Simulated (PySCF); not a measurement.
PySCF input:

```python
from pyscf import gto, scf, dft

mol = gto.M(
    atom='''
    C    -1.95978446   -0.36524664   -0.65455710
    C    -0.98150458   -0.06848498    0.18115754
    F    -1.13887805    0.94419210    1.07339921
    C     0.36735416   -0.69404615    0.28983652
    C     1.47529229    0.23971068   -0.16856234
    O     2.40048314   -0.11585815   -0.84640123
    H    -1.83321235   -1.16215141   -1.37126673
    H    -2.89412056    0.17637665   -0.63334091
    H     0.42220900   -1.61484515   -0.28761002
    H     0.56052781   -0.93139823    1.34336290
    H     1.38248915    1.28955711    0.17222401
    ''',
    basis='def2-tzvpd',
    charge=0,
    spin=0,
    verbose=4,
)

mf = dft.RKS(mol, xc='m062x').density_fit(auxbasis='def2-universal-jkfit')
mf.grids.level = 4
mf.conv_tol = 1e-9
mf.max_cycle = 100
mf.max_memory = 1500
mf.kernel()
if not mf.converged:
    mf = mf.newton()
    mf.kernel(mf.make_rdm1())
mf.analyze()
```

Question: Which total energy does the run end on?

Answer: -330.46295 Eh (M06-2X/def2-TZVPD).
